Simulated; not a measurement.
# Competing steps

Reactants: CH₆BNS ([CH3][NH][BH][SH]) (brackets give SMILES or just the links). Saddle points were found for several chosen steps; others may exist. Gas-phase electronic energies, without zero-point energy, by CCSD(T) at an estimated basis limit (MP2 extrapolated from triple and quadruple zeta, plus CCSD(T) − MP2 in triple zeta); the program, def2-TZVPP and QZVPP, frozen cores, on PBE0-D4/def2-TZVP structures. Extrapolation: Hartree–Fock as exp(−7.88 √X), correlation as X^−2.97. No counterpoise correction.

Q: Rank the steps by the energy of their saddle points, lowest first, and give each saddle's height above the lowest. (Judge from chemistry; the value comes from the calculation.)
A. 1,2-elimination, to CH₅N ([CH3][NH2]) + BHS ([BH][S]), still joined by a dative B–N bond (breaks or loosens B–N, H–S; forms H–N)
B. 1,2-elimination, to CH₄BN ([BH][N][CH3]) + H₂S (breaks or loosens B–S, H–N; forms H–S)

A: Computed: A (0.0 kJ/mol), B (89.6 kJ/mol). Heights count from the lowest.

The lowest of these saddles lies at 183.5 kJ/mol relative to the reactant.

Q: Does the lowest of these saddles lead to the lowest end structure (the products still in contact)? (Judge from chemistry; the calculation decides.)

A: Computed: Yes. Relative to the reactant, the ends lie at 90.9 (CH₅N ([CH3][NH2]) + BHS ([BH][S])); 181.9 (CH₄BN ([BH][N][CH3]) + H₂S) kJ/mol.

No T1 diagnostic of these runs exceeds 0.016.

For scale, one of the runs: CCSD(T)/def2-TZVPP, 219 basis functions, launched by `dft run in.yaml --threads 4 --pin off --events-out ev --progress --plain --max-ram 9574MiB`. Time: 2.1 min of wall clock on 4 CPU threads of an AMD EPYC; the host was shared. Peak host memory: 3.4 GiB.
